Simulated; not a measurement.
Reactions of CH6F2Si2, SMILES `F[SiH](F)C[SiH3]`.

Isolated molecules relaxed with PBE0-D4/def2-TZVP; ΔE leaves out vibrations. CCSD(T)/CBS is the MP2 limit (def2-TZVPP, def2-QZVPP) plus CCSD(T) − MP2 in def2-TZVPP, frozen cores. This one scheme is used for every species, atoms too. For atomizations the MP2-based limit and the directly extrapolated one differ by several kJ/mol either way, and by 10 to 25 for some Ge, Se and Sn compounds, so smaller differences from it don't rank the levels. Functionals use def2-TZVPP. Open shells (•) are unrestricted, without spin–orbit coupling. Spin–orbit coupling would lower the free atoms: a little for C, F, Si. Each species was taken in one conformer, which may not be the lowest.

| reaction | ωB97X-V (kcal/mol) |
| --- | --- |
| `F[SiH](F)C[SiH3]` → C• + 2 F• + 6 H• + 2 Si• | 966.5 |
| `F[SiH](F)C[SiH3]` → `FC[SiH3]` + `F[SiH]` | 116.5 |
| `F[SiH](F)C[SiH3]` + `O[SiH](O)O` → `O[SiH](O)O[SiH](F)F` + `C[SiH3]` | -29.4 |
| `F[SiH](F)C[SiH3]` + NH₃ → `NC[SiH3]` + `F[SiH2]F` | 26.7 |
| `F[SiH](F)C[SiH3]` + `[OH][Al]([Cl])[Cl]` → `[SiH3][O][Al]([Cl])[Cl]` + `C[SiH](F)F` | -25.1 |
| `F[SiH](F)C[SiH3]` → `C[SiH2][SiH](F)F` | 6.4 |
| `F[SiH](F)C[SiH3]` → `[CH2]` (triplet) + `F[SiH](F)[SiH3]` | 122.5 |
| `F[SiH](F)C[SiH3]` → `FC[SiH](F)[SiH3]` | 66.2 |
| `F[SiH](F)C[SiH3]` → `C[SiH](F)F` + `[SiH2]` | 59.1 |
| `F[SiH](F)C[SiH3]` → `[CH2][SiH3]`• + `F[SiH]F`• | 100.6 |

Problem. Give the CCSD(T)/CBS values in the same order. (Estimate.)

Solution. Computed: 966.2, 117.8, -29.9, 28.0, -25.3, 7.2, 121.1, 70.0, 56.8, 101.2 kcal/mol.

Largest T1 diagnostic: 0.015, for `F[SiH]`.

Wall-clock times of runs on species here (3 to 11 atoms): PBE0-D4/def2-TZVPP single point (19 runs), 0.25 to 5 s each on 2 to 4 threads, plus one NVIDIA H100 GPU for one of the runs; PBE0-D4/def2-TZVP vibrational analysis (18 runs), 0.9 s to 2.6 min each on 2 to 4 threads, plus one NVIDIA H100 GPU for 2 of the runs. They ran on various AMD EPYC, Arm Neoverse and Intel Xeon processors (where recorded). Some hosts and some GPUs were shared with other jobs. The program was a development build.
